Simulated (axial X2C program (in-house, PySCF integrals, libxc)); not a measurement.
**OBkO(+3): the levels of the configuration f(δφ)4 f(π)0**

Computed with an axial X2C code built on PySCF integrals: two-component X2C with atomic mean-field Coulomb and Gaunt terms, basis O dyall-v2z, Bk dyall-v2z (cores contracted in-house). Orbitals come from Hartree–Fock averaged over the configuration Bk f(δφ)4 f(π)0; CI then distributes these electrons over the f(δφ), f(π) shells of Bk.

O–Bk–O held linear, both bonds 1.572 Å (near the minimum of the configuration average).

Active spinors (ω > 0):

```tsv
shell	ω	ε (eV)	character
f(δφ)	3/2	-33.21	97% Bk f
f(δφ)	5/2	-33.09	100% Bk f
f(δφ)	5/2	-31.78	100% Bk f
f(δφ)	7/2	-31.28	100% Bk f
f(π)	1/2	-23.32	61% Bk f, 34% O p, 5% Bk p
f(π)	3/2	-22.73	59% Bk f, 36% O p, 4% Bk p
```

Lowest levels of this model:

```tsv
Ω	energy (cm⁻¹)	g∥	configuration
0	0	0.00	100% f(δφ)4
1	3348	3.89	100% f(δφ)4
2	6245	7.83	100% f(δφ)4
0	15096	0.00	98% f(δφ)4
5	16805	10.01	100% f(δφ)4
4	17334	7.12	98% f(δφ)4
0	18213	0.00	95% f(δφ)4
6	19746	13.12	99% f(δφ)4
5	22109	10.19	97% f(δφ)4
0	22184	0.00	98% f(δφ)4
4	24265	7.04	98% f(δφ)4
1	24344	3.09	98% f(δφ)4
10	25574	20.07	100% f(δφ)4
6	25615	12.87	99% f(δφ)4
5	26877	10.00	97% f(δφ)4
7	27028	15.94	98% f(δφ)4
3	27059	4.07	95% f(δφ)4
1	27259	3.52	94% f(δφ)4 + 6% f(δφ)3 f(π)1
```

g∥ is the magnitude of 2⟨Lz + ge Sz⟩ for the +Ω component.

This point took 4.2 s on 1 thread of Arm Neoverse N1, on a shared host.

There is no dynamic correlation: spin–orbit spacings and, for f shells, spacings inside one term are the most reliable numbers, splittings between terms come out too wide, and energies between configurations are not reliable, so the lowest level need not be the ground state of the molecule. At most 6 roots were kept for each Ω > 0 (twice that for Ω = 0) within 3.5 eV of the lowest, so higher up levels can be missing between those listed; levels with Ω > 0 are doubly degenerate and listed once, Ω = 0 levels singly. Some active spinors are only partly of the character that their shell is named for, so the shell names and counts are nominal. States that fill the shells left empty in the average are placed too high. Along the bond the averaged SCF switches between close solutions, so this one may not be the lowest. The molecule was held linear; bending was not examined.
